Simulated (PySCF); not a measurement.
Method: PBE-D3(BJ)/def2-TZVP // PBE-D3(BJ)/def2-SVP (PySCF). All species are isolated molecules in the gas phase. 

Reference species (SMILES): `c1ccc2c(sc(F)c2)c1[SiH3]` (neutral, multiplicity 1).

The HOMO–LUMO gap is 3.70 eV. The HOMO comes out as -5.65 eV.

Changed species: `Fc1cc2c(ccs2)c([SiH3])c1`.

**Question.** Predict the effect on the HOMO–LUMO gap and HOMO.

**Answer.** the HOMO–LUMO gap decreases by 0.26 eV, to 3.44 eV; the HOMO increases by 0.05 eV, to -5.60 eV.
